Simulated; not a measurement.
U36+, 56 electrons, occupied as [Kr] 4d10 4f10.

Calculated with a radial shooting solver on a logarithmic mesh with Libxc functionals: Dirac Kohn-Sham, LDA (Slater exchange, Perdew-Wang correlation), spin-unpolarised, spherical densities, point nucleus; open shells fill j = l - 1/2 first.

Energy parts (Ry):
| part | energy |
|---|---|
| total | -54771.2263 |
| kinetic | 67445.8396 |
| electron-nucleus | -136341.4043 |
| Hartree | 14951.7560 |
| exchange-correlation | -827.4175 |

Orbitals (lengths in bohr, moments of r in powers of bohr; r(max) is where P^2 peaks):
orbital  occ.  eigenvalue (Ry)    r(max)
1s1/2       2        -8601.233  0.008117
2s1/2       2        -1681.534   0.04854
2p1/2       2        -1625.027   0.03463
2p3/2       4        -1343.591   0.04357
3s1/2       2        -491.7610    0.1369
3p1/2       2        -466.1875    0.1267
3p3/2       4        -400.9667    0.1444
3d3/2       4        -360.6345    0.1109
3d5/2       6        -347.3668    0.1156
4s1/2       2        -187.6114    0.3012
4p1/2       2        -176.0799    0.2966
4p3/2       4        -157.8831    0.3292
4d3/2       4        -139.5971    0.3149
4d5/2       6        -136.1103    0.3239
4f5/2       6        -112.5201    0.2695
4f7/2       4        -111.5403    0.2732
5s1/2       0        -95.71557    0.5813
5p1/2       0        -90.56684    0.5885
5p3/2       0        -84.09549    0.6380
5d3/2       0        -75.98487    0.6511
5d5/2       0        -74.71503    0.6644
5f5/2       0        -64.88113    0.6731
5f7/2       0        -64.52308    0.6784

The highest occupied level is 4f7/2 at -1517.6 eV. The density falls to 0.001 e/bohr^3 at r = 1.04 bohr.

Cost: the run behind this took 0.14 s on one thread (processor not recorded).
